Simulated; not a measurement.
Problem. The mean radii <r> (bohr) of the occupied orbitals of an atom or ion are listed with their occupations. Method: non-relativistic Kohn-Sham, TPSS, spin-polarised, spherical densities, point nucleus; meta-GGA in the generalised Kohn-Sham scheme; computed with a radial shooting solver on a logarithmic mesh with Libxc functionals.

| orbital | occ. | <r> |
|---|---|---|
| 1s up | 1 | 0.01542 |
| 1s down | 1 | 0.01542 |
| 2s up | 1 | 0.06439 |
| 2s down | 1 | 0.06438 |
| 2p up | 3 | 0.05426 |
| 2p down | 3 | 0.05426 |
| 3s up | 1 | 0.1595 |
| 3s down | 1 | 0.1595 |
| 3p up | 3 | 0.1510 |
| 3p down | 3 | 0.1510 |
| 3d up | 5 | 0.1305 |
| 3d down | 5 | 0.1305 |
| 4s up | 1 | 0.3361 |
| 4s down | 1 | 0.3361 |
| 4p up | 3 | 0.3345 |
| 4p down | 3 | 0.3345 |
| 4d up | 5 | 0.3284 |
| 4d down | 5 | 0.3283 |
| 4f up | 7 | 0.3105 |
| 4f down | 7 | 0.3104 |
| 5s up | 1 | 0.6768 |
| 5s down | 1 | 0.6754 |
| 5p up | 3 | 0.6992 |
| 5p down | 3 | 0.6975 |
| 5d up | 5 | 0.7548 |
| 5d down | 5 | 0.7522 |
| 6s up | 1 | 1.327 |
| 5f up | 5 | 0.9045 |
| 6s down | 1 | 1.336 |
| 6p up | 2 | 1.404 |

Name the element and its charge. Open shells, if any, are filled with parallel spins first.

Solution. Z = 98, californium, charge +11: Cf11+ in [Hg] 5f5 6p2. The 1s radius gives Z: for a bare nucleus <r> = 1.5/Z, 0.01531 bohr for Z = 98, and screening makes it slightly larger (0.01542 here). The occupations add up to 87, and the charge is Z minus that.

Time and hardware: the run behind this took 0.23 s of wall time on one thread (processor not recorded).
